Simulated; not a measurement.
Input and output for CH$_{5}$B$_{2}$Cl (`BB(C)Cl`).

```yaml
crystal:
  periodic: [false, false, false]
  atoms:
    - {symbol: B, position_ang: [-0.424069, 1.428270, -0.655028]}
    - {symbol: B, position_ang: [-0.072571, -0.170918, -0.394881]}
    - {symbol: C, position_ang: [0.360960, -0.925340, 0.894090]}
    - {symbol: Cl, position_ang: [-0.189349, -1.085695, -1.915395]}
    - {symbol: H, position_ang: [-1.549652, 1.836451, -0.598853]}
    - {symbol: H, position_ang: [0.420706, 2.220569, -0.962945]}
    - {symbol: H, position_ang: [-0.000589, -1.956025, 0.921330]}
    - {symbol: H, position_ang: [1.458560, -0.980338, 0.876987]}
    - {symbol: H, position_ang: [0.084403, -0.413275, 1.817795]}
basis:
  gaussian: {orbitals: 6-31G, nuclear_model: gaussian}
hamiltonian: {xc: {name: B3LYP5}}
output: {forces: true}
```

```sh
$ dft run in.yaml --threads 2 --pin off --events-out ev --progress --plain --max-ram 4352MiB
```

Shortened log:

```
Functional definition: B3LYP5
679 factors; integrals over basis functions are off by at most 2.5e-4 eV
mean field evaluation 1: about -14985.4545 eV, gradient 3.9e1 eV
mean field evaluation 2: about -14984.7802 eV, gradient 4.1e1 eV
mean field evaluation 4: about -14989.2088 eV, gradient 1.2e0 eV
mean field evaluation 8: about -14989.3333 eV, gradient 1.2e-2 eV
mean field -14989.33331317 eV, -550.8478391238 hartree, gradient 2.0e-5 eV, S^2 0.000000; 0 other end points of the search recorded, 0 dependent functions left out
reference -14989.33352729 eV, -550.8478469928 hartree; 19, 19 occupied and 31, 31 virtual orbitals, 679 factors
Total energy: -14989.33352729 eV, -550.8478469928 hartree
Atom 0 at    -0.424069     1.428270    -0.655028 Å, force     0.009787     0.065160     0.104228 eV/Å
Atom 1 at    -0.072571    -0.170918    -0.394881 Å, force    -0.029699     0.859830     1.023384 eV/Å
Atom 2 at     0.360960    -0.925340     0.894090 Å, force     0.063263     0.014995     0.007897 eV/Å
Atom 3 at    -0.189349    -1.085695    -1.915395 Å, force    -0.084533    -0.880616    -1.328587 eV/Å
Atom 4 at    -1.549652     1.836451    -0.598853 Å, force    -0.002119     0.028565    -0.003744 eV/Å
Atom 5 at     0.420706     2.220569    -0.962945 Å, force    -0.008163     0.029040    -0.003390 eV/Å
Atom 6 at    -0.000589    -1.956025     0.921330 Å, force    -0.059659    -0.130229     0.048890 eV/Å
Atom 7 at     1.458560    -0.980338     0.876987 Å, force     0.172033    -0.034771     0.047330 eV/Å
Atom 8 at     0.084403    -0.413275     1.817795 Å, force    -0.060911     0.048026     0.103994 eV/Å
Dipole moment:     0.083504     0.077950     0.366057 e Å
```

It took 1.1 s on 2 threads of an Arm Neoverse V1 on a shared host, with 0.4 GiB of host memory at the peak.
